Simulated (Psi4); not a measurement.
C₄H₁₅NSi₃ (SMILES N[SiH2][C@]1([SiH3])CC[SiH2]C1), singlet, geometry from GFN2-xTB. Base run: MP2/6-31G (Psi4).

Psi4 was given this input:
```
memory 2 GB

molecule mol {
0 1
N     2.558663   -1.104039   -0.052295
Si    1.151756   -0.777232   -0.993753
C     0.095763    0.481230   -0.021991
Si    0.974781    2.175051    0.009332
C    -0.180609    0.011733    1.411859
C    -1.111221   -1.203347    1.385201
Si   -2.351513   -0.791740    0.001935
C    -1.282461    0.618056   -0.700577
H     2.444040   -1.411896    0.899512
H     3.300147   -1.628535   -0.485488
H     0.351848   -1.964501   -1.353139
H     1.661500   -0.189388   -2.235620
H     0.121076    3.121370    0.743185
H     2.269693    2.095435    0.684415
H     1.145778    2.674124   -1.356598
H     0.749592   -0.204607    1.943438
H    -0.683938    0.815480    1.960745
H    -1.564077   -1.365176    2.362677
H    -0.543299   -2.103112    1.146243
H    -3.641466   -0.321422    0.521946
H    -2.573883   -1.903877   -0.926774
H    -1.737674    1.579456   -0.444513
H    -1.189139    0.603786   -1.786109
}

set {
  basis 6-31g
  reference rhf
}

energy('mp2')
print_variables()
```

Each row names what was changed in the base input (with any setting that the change needs).

```tsv
change	ΔE vs base (kcal/mol)	SCF-reference <S^2>	SCF cycles
base	0.000	0.000	11
charge = 1; multiplicity = 4	___	___	25
charge = 2; multiplicity = 1	526.8	0.000	22
reference = unrestricted	0.000	0.000	11
charge = 0; multiplicity = 5	323.9	6.022	24
charge = 1; multiplicity = 2	___	___	22
charge = -1; multiplicity = 2	69.9	0.756	23
charge = 0; multiplicity = 3	176.0	2.015	28
```

Task: Complete the blanks.

Result: 
- charge = 1; multiplicity = 4, ΔE vs base (kcal/mol): 359.3
- charge = 1; multiplicity = 4, SCF-reference <S^2>: 3.769
- charge = 1; multiplicity = 2, ΔE vs base (kcal/mol): 207.3
- charge = 1; multiplicity = 2, SCF-reference <S^2>: 0.761

Open shells are given as the SCF converged; they aren't shown to be the lowest states, and a large step between rows can be another state.

All states are at the same geometry, so the differences are vertical. Another spin state of an ion may lie lower. Anions depend strongly on diffuse functions, and one that lies above the neutral species isn't bound at this level. A row whose <S^2> is well above S(S+1) is a mixture of spin states.
